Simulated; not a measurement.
A set of 12 reactions (ligand exchange), with CCSD(T)/CBS values in kJ/mol:

```tsv
reaction	ΔE
`[SiH3][O][In]([SH])[Cl]` + NH₃ → `[NH2][In]([Cl])[O][SiH3]` + H₂S	78.2
`[SiH3]CO[SiH2]Cl` + H–F → `F[SiH2]OC[SiH3]` + HCl	-40.8
`F[SiH2][SiH]1C[SiH2]1` + `OC[SeH]` → `F[SiH2]OC[SeH]` + `C1[SiH2][SiH2]1`	-104.3
`O[SiH](S)S` + H–F → `O[SiH](F)S` + H₂S	-86.6
`C#C[NH][SnH3]` + `FCS` → `FC[S][SnH3]` + `C#CN`	-52.0
`CC[SiH2]O[SiH3]` + `C=C[Si](N)(O)Cl` → `C=C[Si](N)(Cl)O[SiH3]` + `CC[SiH2]O`	-1.7
`CN[SiH](N)N` + CH₃OH → `CO[SiH](N)N` + CH₃NH₂	-48.4
`[F][Cd][SH]` + CH₃SH → `C[S][Cd][F]` + H₂S	11.2
`C[SiH](F)[SiH2]Cl` + `[OH][AlH2]` → `C[SiH](F)[O][AlH2]` + `[SiH3]Cl`	-150.2
`C=C[SiH](N)Cl` + `S[SiH2]Cl` → `C=C[SiH](Cl)S[SiH2]Cl` + NH₃	-10.0
`C[SiH2][GeH2][PH2]` + H–F → `C[SiH2][GeH2][F]` + PH₃	-18.2
`O[SiH]([SiH3])[GaH2]` + `[OH][AlH2]` → `O[SiH]([SiH3])[O][AlH2]` + `[GaH3]`	-113.4
```

Program: an electronic-structure code. Geometries: PBE0-D4/def2-TZVP. ΔE: electronic, gas phase. CBS: MP2 limit from def2 TZ/QZ plus the TZ coupled-cluster correction, frozen cores. This one scheme is used for every species. Functionals use def2-TZVPP. B3LYP here is the variant with VWN-RPA as its local correlation; programs differ in this. def2 core potentials past Kr. For Cd, Ga, Ge, In, Se, Sn outer-core shells are correlated without core-valence functions, which leaves a few kJ/mol of doubt a bond. Scalar relativity is left out up to krypton. Each species was taken in one conformer, which may not be the lowest.

Give the mean, mean absolute and largest difference (level minus CCSD(T)/CBS, kJ/mol) for: PBE-D4, B3LYP-D4, ωB97X-V, ωB97M-V, B2PLYP, PBE, r2SCAN, PBE0, MP2/def2-TZVPP, CCSD/def2-TZVPP, CCSD(T)/def2-TZVPP, HF/def2-QZVPP, MP2/CBS(def2), CCSD/CBS(def2). (Best estimate.)

The program gave:
```csv
level,mean,mean absolute,largest
PBE-D4,7.6,9.9,29.3
B3LYP-D4,-1.6,2.8,-12.5
ωB97X-V,-1.8,3.8,-16.9
ωB97M-V,-2.3,3.3,-12.5
B2PLYP,-2.9,5.5,-17.2
PBE,7.3,8.9,27.1
r2SCAN,-0.1,3.9,-11.5
PBE0,5.2,6.4,18.3
MP2/def2-TZVPP,-1.5,2.9,-7.3
CCSD/def2-TZVPP,-2.6,5.2,9.3
CCSD(T)/def2-TZVPP,-1.2,2.6,-4.8
HF/def2-QZVPP,-11.9,19.7,-40.1
MP2/CBS(def2),-0.3,3.8,-7.6
CCSD/CBS(def2),-1.4,2.6,5.5
```

The largest T1 diagnostic in the set is 0.016, for `[F][Cd][SH]` (customary mark 0.02).

CCSD(T)/CBS is a level of theory with its own doubt, and the functionals carry their triple-zeta basis error, so these figures describe this set and don't rank the functionals.

Wall times of runs on species here (2 to 15 atoms): PBE-D4/def2-TZVPP single point (42 runs), 0.2 to 14 s each on 2 to 4 threads, plus one NVIDIA H100 GPU for 5 of the runs; B97M-V/def2-TZVPP single point (29 runs), 0.45 to 13 s each on 2 to 4 threads; MP2/def2-QZVPP single point (30 runs), 3.4 s to 2 min each on 2 to 4 threads, plus one NVIDIA H100 GPU for 6 of the runs; PBE0-D4/def2-TZVP vibrational analysis (29 runs), 1.2 s to 3.5 min each on 2 to 4 threads. They ran on various AMD EPYC, Arm Neoverse and Intel Xeon processors (where recorded). Some hosts and some GPUs were shared with other jobs. The program was a development build.
